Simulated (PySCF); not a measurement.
**Bk (berkelium, neutral) across methods**

[Rn] 5f10 7s1, one real determinant (an excited configuration). Computed with PySCF 2.14 in cc-pVDZ-X2C, with scalar relativity by spin-free X2C-1e.

```csv
method,E (hartree),mean ε 7s α (eV),mean ε 5f α (eV),mean ε 5f β (eV),Σ⟨r²⟩ (bohr²),⟨S²⟩
LDA,-32060.56,-3.314,0.037,1.835,83.23,8.752
PBE,-32079.08,-3.116,0.219,1.898,83.92,8.752
UHF,-32068.88621,-4.453,-6.405,-3.104,88.88,8.804
```

(1) Estimate the same row for r2SCAN.

⟨L²⟩ = 33.67 against 42 for a pure I term, so this real determinant mixes terms. Spin-orbit coupling, absent here, splits the open shell strongly.

The highest occupied level is positive at r2SCAN, LDA, PBE: only the finite basis holds that electron, which in a density functional comes from self-interaction.

Answers

(1) E (hartree) = -32077.91; mean ε 7s α (eV) = -3.191; mean ε 5f α (eV) = 0.181; mean ε 5f β (eV) = 1.804; Σ⟨r²⟩ (bohr²) = 84.58; ⟨S²⟩ = 8.753.
